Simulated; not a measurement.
Reactions of `C#C[SiH2][CH](F)[AlH2]`.

Calculated with an electronic-structure code (gas phase, PBE0-D4/def2-TZVP geometries, no zero-point term in ΔE). CCSD(T)/CBS is the MP2 limit (def2-TZVPP, def2-QZVPP) plus CCSD(T) − MP2 in def2-TZVPP, frozen cores. This one scheme is used for every species. DFT in def2-TZVPP. For Ga, Ge outer-core shells are correlated without core-valence functions, which leaves a few kJ/mol of doubt a bond. Scalar relativity is left out up to krypton. One conformer a species, not always the lowest. Close contacts that the SMILES don't draw, and that count in the energies: Al···F 1.96 Å in `F[CH](F)[AlH2]`.

```
                                                                                  reaction  CCSD(T)/CBS(def2) (kJ/mol)
   `C#C[SiH2][CH](F)[AlH2]` + `[SiH3][GaH2]` → `F[CH]([AlH2])[SiH2][SiH3]` + `C#[C][GaH2]`                          28
      `C#C[SiH2][CH](F)[AlH2]` + methyl acrylate → `F[CH]([AlH2])[SiH3]` + `C#CCOC(=O)C=C`                          89
`C#C[SiH2][CH](F)[AlH2]` + `[OH][AlH][OH]` → `C#[C][Al]([OH])[OH]` + `F[CH]([AlH2])[SiH3]`                          -5
                            `C#C[SiH2][CH](F)[AlH2]` + H₂S → `C#C[SiH2]S` + `F[CH2][AlH2]`                           ?
                       `C#C[SiH2][CH](F)[AlH2]` + `CCN` → `C#C[SiH2]CN` + `C[CH](F)[AlH2]`                           ?
                     `C#C[SiH2][CH](F)[AlH2]` + `CBCC` → `C#C[SiH2]CC` + `CB[CH](F)[AlH2]`                           ?
             `C#C[SiH2][CH](F)[AlH2]` + `FC[SiH3]` → `C#C[SiH2]C[SiH3]` + `F[CH](F)[AlH2]`                         -53
     `C#C[SiH2][CH](F)[AlH2]` + `[SiH3][GeH3]` → `C#C[SiH2][GeH3]` + `F[CH]([AlH2])[SiH3]`                          23
                         `C#C[SiH2][CH](F)[AlH2]` + `BS` → `BSC#C` + `F[CH]([AlH2])[SiH3]`                         140
                         `C#C[SiH2][CH](F)[AlH2]` + CH₃OH → `C#C[SiH2]CO` + `F[CH2][AlH2]`                          29
```

Task: Fill in the missing values. (An estimate is asked.)

Result: The calculation gave: `C#C[SiH2][CH](F)[AlH2]` + H₂S → `C#C[SiH2]S` + `F[CH2][AlH2]`: -39.5 kJ/mol; `C#C[SiH2][CH](F)[AlH2]` + `CCN` → `C#C[SiH2]CN` + `C[CH](F)[AlH2]`: +24.0 kJ/mol; `C#C[SiH2][CH](F)[AlH2]` + `CBCC` → `C#C[SiH2]CC` + `CB[CH](F)[AlH2]`: -15.8 kJ/mol.

Largest T1 diagnostic: 0.015, for `C#CCOC(=O)C=C`.

Wall times of runs on species here (3 to 14 atoms): PBE0-D4/def2-TZVPP single point (27 runs), 0.25 to 4.7 s each on 2 to 4 threads, plus one NVIDIA H100 GPU for one of the runs; PBE0-D4/def2-TZVP relaxation (27 runs), 0.6 to 58 s each on 2 to 4 threads, plus one NVIDIA H100 GPU for one of the runs; MP2/def2-QZVPP single point (23 runs), 4.2 to 35 s each on 2 to 4 threads, plus one NVIDIA H100 GPU for one of the runs; PBE0-D4/def2-TZVP vibrational analysis (20 runs), 2.9 s to 3 min each on 2 to 4 threads. They ran on various AMD EPYC, Arm Neoverse and Intel Xeon processors (where recorded). Some hosts and some GPUs were shared, so the times are rough. The program was a development build.
